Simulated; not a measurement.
Reactions of C₂H₈BGeN (`B[N]([GeH3])C=C`).

Gas-phase electronic energies from the program, PBE0-D4/def2-TZVP geometries. CCSD(T)/CBS is the MP2 limit (def2-TZVPP, def2-QZVPP) plus CCSD(T) − MP2 in def2-TZVPP, frozen cores. DFT in def2-TZVPP. def2 core potentials past Kr. For Ge, Sn outer-core shells are correlated without core-valence functions, which leaves a few kJ/mol of doubt a bond. Scalar relativity is left out up to krypton. One conformer a species, not always the lowest.

```tsv
reaction	ωB97X-V (kcal/mol)	B2PLYP (kcal/mol)
`B[N]([GeH3])C=C` + `CNC` → `BN(C)C` + `C=C[NH][GeH3]`	-4.3	-4.6
`B[N]([GeH3])C=C` + `O[CH2][GeH3]` → `BO[CH2][GeH3]` + `C=C[NH][GeH3]`	-2.1	-2.5
`B[N]([GeH3])C=C` + `O[SiH2]O[SiH2][SiH3]` → `O[SiH2][O][GeH3]` + `BN(C=C)[SiH2][SiH3]`	6.7	7.5
`B[N]([GeH3])C=C` + `[Cl][SnH3]` → `[Cl][SnH2][GeH3]` + `BNC=C`	-12.1	-13.3
```

Give the CCSD(T)/CBS values in the same order. (An estimate is asked.)

Computed: -3.2, -0.1, 7.7, -12.5 kcal/mol.

Largest T1 diagnostic: 0.014, for `BN(C=C)[SiH2][SiH3]`.

Wall times of runs on species here: PBE0-D4/def2-TZVP vibrational analysis (9 runs), 15 s to 5 min each. They ran on 2 to 4 threads of various AMD EPYC, Arm Neoverse and Intel Xeon processors (where recorded), plus one NVIDIA H100 GPU for one of the runs. Some shared hosts and GPUs; development build.
